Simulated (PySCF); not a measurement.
C2H10BN, charge +1, doublet, at a GFN2-xTB geometry (a state made from the parent by changing its charge; the spin is typed, not shown lowest). Base run: DF-PBE/pcseg-1 (PySCF).

The PySCF input:
```python
from pyscf import gto, scf, dft

mol = gto.M(
    atom='''
B     1.27329381    0.22289074    0.81564376
H     1.85310772   -0.71809117    1.21289129
H     1.95873847    0.84540430    0.03884149
H     1.21768215    1.24384382    1.45714512
C    -0.02546032   -1.08672948   -0.87067591
N    -0.14078104   -0.15794898    0.27480478
C    -0.99920290    0.98803570   -0.08092066
H    -1.01248517   -1.40664584   -1.20433416
H     0.47539014   -0.58970878   -1.69931072
H     0.55094220   -1.96584426   -0.59151876
H    -0.61907518   -0.67330121    1.01956030
H    -1.97457455    0.64664234   -0.42664603
H    -0.53486279    1.56473490   -0.87874997
H    -1.14788538    1.63631765    0.77984863
''',
    basis='pcseg-1',
    charge=1,
    spin=1,
    verbose=3,
)

mf = dft.UKS(mol)
mf.xc = 'pbe'
mf = mf.density_fit(auxbasis='def2-universal-jkfit')
mf.kernel()
```

Each row names what was changed in the base input (with any setting that the change needs).

```csv
change,basis functions,E (Eh),HOMO (eV)
base,106,-161.21206,-13.76
basis = jorge-DZP-DKH; relativity = none (without mf = mf.density_fit(auxbasis='def2-universal-jkfit')),110,-161.24440,-13.69
basis = x2c-SVPall; relativity = spin-free X2C (without mf = mf.density_fit(auxbasis='def2-universal-jkfit')),106,-161.19107,-13.72
basis = x2c-SVPall; relativity = spin-free X2C; nucleus = Gaussian (with nucmod='G'; without mf = mf.density_fit(auxbasis='def2-universal-jkfit')),106,-161.19106,-13.72
basis = x2c-SVPall; relativity = none (without mf = mf.density_fit(auxbasis='def2-universal-jkfit')),106,-161.12689,-13.72
basis = jorge-DZP-DKH; relativity = spin-free X2C (without mf = mf.density_fit(auxbasis='def2-universal-jkfit')),110,-161.31204,-13.69
basis = x2c-TZVPall; relativity = none (without mf = mf.density_fit(auxbasis='def2-universal-jkfit')),184,-161.30294,-13.73
basis = x2c-TZVPall; relativity = spin-free X2C; nucleus = Gaussian (with nucmod='G'; without mf = mf.density_fit(auxbasis='def2-universal-jkfit')),184,-161.37146,-13.73
basis = jorge-DZP-DKH; relativity = spin-free X2C; nucleus = Gaussian (with nucmod='G'; without mf = mf.density_fit(auxbasis='def2-universal-jkfit')),110,-161.31203,-13.69
basis = x2c-TZVPall; relativity = spin-free X2C (without mf = mf.density_fit(auxbasis='def2-universal-jkfit')),184,-161.37148,-13.73
```

Totals shift with the method and basis; they matter in differences.

Open shells are given as the SCF converged; they aren't shown to be the lowest states, and a large step between rows can be another state.

Basis sets contracted for a relativistic Hamiltonian are a mismatch without it, so the rows without relativity aren't non-relativistic limits. No row has spin-orbit coupling; sets with core potentials leave out the core electrons.
